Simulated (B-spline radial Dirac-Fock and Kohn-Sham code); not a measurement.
## Scattering functions of C⁵⁺

System: carbon as C⁵⁺ in the configuration 1s1.

Input file task.json (cfg lists n, l and occupation; rrms is the nuclear radius in fm):

```json
{"items": [{
  "Z": 6,
  "q": 5,
  "cfg": [[1, 0, 1]],
  "A": 12,
  "rrms": 2.4702,
  "do": ["scatter"],
  "s": [0.0, 0.07, 0.09, 0.11, 0.14, 0.17, 0.21, 0.26, 0.32, 0.4, 0.5, 0.62, 0.77, 0.95, 1.18, 1.46, 1.81, 2.24, 2.78, 3.45, 4.27, 5.3, 6.57],
  "pz": [0, 0.1, 0.2, 0.3, 0.4, 0.5, 0.6, 0.8, 1.0, 1.2, 1.4, 1.6, 1.8, 2.0, 2.5, 3.0, 4.0, 5.0, 7.0, 10.0, 15.0, 20.0, 30.0, 40.0, 60.0, 100.0],
  "hv_scatter": [1000, 2000, 10000, 17479.3, 30000, 100000, 500000, 1000000]
}]}
```

Launch: `python xray_run.py task.json out`

Method: configuration-average Dirac-Fock orbitals. Computed with a radial atomic solver. f₀ is the Fourier transform of the spherical electron density, S the Waller-Hartree incoherent function, and s = sin θ/λ. The electron scattering factor follows from the Mott-Bethe formula f_e = 0.023934 Å⁻¹·(Z − f₀)/s².

| s (Å⁻¹) | f₀ | S | f_e (Å) |
| --- | --- | --- | --- |
| 0 | 1.000 | 0.000 | – |
| 0.07 | 0.997 | 0.006 | 24.437 |
| 0.09 | 0.995 | 0.010 | 14.789 |
| 0.11 | 0.993 | 0.015 | 9.905 |
| 0.14 | 0.988 | 0.024 | 6.120 |
| 0.17 | 0.983 | 0.035 | 4.155 |
| 0.21 | 0.973 | 0.052 | 2.728 |
| 0.26 | 0.960 | 0.079 | 1.785 |
| 0.32 | 0.940 | 0.116 | 1.183 |
| 0.4 | 0.909 | 0.174 | 0.762 |
| 0.5 | 0.863 | 0.256 | 0.492 |
| 0.62 | 0.800 | 0.360 | 0.324 |
| 0.77 | 0.716 | 0.487 | 0.213 |
| 0.95 | 0.613 | 0.624 | 0.143 |
| 1.18 | 0.491 | 0.759 | 0.095 |
| 1.46 | 0.366 | 0.866 | 0.063 |
| 1.81 | 0.249 | 0.938 | 0.042 |
| 2.24 | 0.155 | 0.976 | 0.028 |
| 2.78 | 0.088 | 0.992 | 0.018 |
| 3.45 | 0.046 | 0.998 | 0.012 |
| 4.27 | 0.023 | 0.999 | 0.008 |
| 5.3 | 0.011 | 1.000 | 0.005 |
| 6.57 | 0.005 | 1.000 | 0.003 |

f₀ starts at the number of electrons, 1, and has fallen to half at s ≈ 1.16 Å⁻¹. The sum of ⟨r²⟩ over the electrons is 0.08324 bohr². For an ion f_e diverges as s goes to zero, because of the net charge.
